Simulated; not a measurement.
Initial-state core-level shifts of neutral uranium when its valence configuration changes from [Rn] 5f3 6d1 7s2. Method: scalar-relativistic Kohn-Sham, PBE, spin-polarised, spherical densities, point nucleus; open shells are filled with parallel spins first (spin-orbit coupling, left out, can overturn this in heavy ions); computed with a radial shooting solver on a logarithmic mesh with Libxc functionals. Shifts are changes of the shell-averaged eigenvalues in eV (positive: less bound).

valence	4s	4p	4d	6p
5f3 6d2 7s1	+0.996	+0.997	+0.998	+1.088
5f3 6d1 7p2	-2.499	-2.498	-2.498	-2.460
5f4 6d1 7s1	+4.694	+4.688	+4.689	+2.779
5f2.5 6d1 7s2 7p0.5	-3.635	-3.629	-3.628	-2.285
5f1 6d1 7s2 7p2	-15.825	-15.790	-15.785	-9.273
5f3.5 6d0.5 7s2	+2.193	+2.188	+2.188	+1.024
5f4.5 6d0.5 7s1	+5.932	+5.923	+5.924	+3.326
5f4 7s2	+4.175	+4.167	+4.167	+2.010
5f3 7s2 7p1	-2.449	-2.449	-2.450	-2.421

Timing: 10 timed runs behind this needed 0.36 to 2.1 s of wall time each (median 0.37 s), on one thread (processor not recorded).
